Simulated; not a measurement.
Bi+, configuration [Hg] 6p1.75 7s0.25 (fractional occupations, a model configuration).

Calculated with a radial shooting solver on a logarithmic mesh with Libxc functionals: Dirac Kohn-Sham, XLYP, spin-unpolarised, spherical densities, point nucleus; open shells fill j = l - 1/2 first.

Energy parts (hartree):
part                       energy
total                 -21583.4439
kinetic                25251.9035
electron-nucleus      -54707.8454
Hartree                 8273.1458
exchange-correlation    -400.6478

Orbitals (lengths in bohr, moments of r in powers of bohr; <r^-3> diverges for s and p1/2):
| orbital | occ. | eigenvalue (hartree) | <r^-3> | small-component weight |
|---|---|---|---|---|
| 1s1/2 | 2 | -3327.437 | - | 1.01e-01 |
| 2s1/2 | 2 | -597.5404 | - | 2.33e-02 |
| 2p1/2 | 2 | -574.0449 | - | 2.34e-02 |
| 2p3/2 | 4 | -488.7474 | 24420 | 2.05e-02 |
| 3s1/2 | 2 | -144.4321 | - | 7.84e-03 |
| 3p1/2 | 2 | -133.8342 | - | 7.79e-03 |
| 3p3/2 | 4 | -114.7360 | 5795 | 6.95e-03 |
| 3d3/2 | 4 | -97.40600 | 1019 | 6.84e-03 |
| 3d5/2 | 6 | -93.35827 | 827.0 | 6.61e-03 |
| 4s1/2 | 2 | -33.36551 | - | 2.72e-03 |
| 4p1/2 | 2 | -28.76079 | - | 2.62e-03 |
| 4p3/2 | 4 | -24.05333 | 1435 | 2.29e-03 |
| 4d3/2 | 4 | -16.57506 | 229.9 | 2.09e-03 |
| 4d5/2 | 6 | -15.69686 | 182.1 | 2.01e-03 |
| 5s1/2 | 2 | -6.07417 | - | 7.47e-04 |
| 4f5/2 | 6 | -5.99179 | 40.64 | 1.65e-03 |
| 4f7/2 | 8 | -5.79001 | 38.46 | 1.62e-03 |
| 5p1/2 | 2 | -4.47797 | - | 6.58e-04 |
| 5p3/2 | 4 | -3.56967 | 272.9 | 5.54e-04 |
| 5d3/2 | 4 | -1.34979 | 29.68 | 3.63e-04 |
| 5d5/2 | 6 | -1.23941 | 22.86 | 3.40e-04 |
| 6s1/2 | 2 | -0.81379 | - | 1.21e-04 |
| 6p1/2 | 1.75 | -0.48814 | - | 7.95e-05 |
| 6p3/2 | 0 | -0.40438 | 24.18 | 6.16e-05 |
| 7s1/2 | 0.25 | -0.19186 | - | 1.94e-05 |
| 6d3/2 | 0 | -0.13410 | 0.8699 | 1.59e-05 |
| 7p1/2 | 0 | -0.13110 | - | 1.31e-05 |
| 6d5/2 | 0 | -0.13084 | 0.6919 | 1.52e-05 |
| 7p3/2 | 0 | -0.11866 | 3.845 | 1.15e-05 |

The highest occupied level is 7s1/2 at -5.221 eV. The configuration is held as typed, so some empty levels lie below it. Summed over all electrons, <r^2> = 64.97 bohr^2, which gives a Langevin (diamagnetic) susceptibility term of -51.5 x 10^-6 cm^3/mol. The density falls to 0.001 e/bohr^3 at r = 4.28 bohr.

Cost: the run behind this took 0.3 s (wall time) on one thread of Arm Neoverse N1. The host was shared with other jobs.
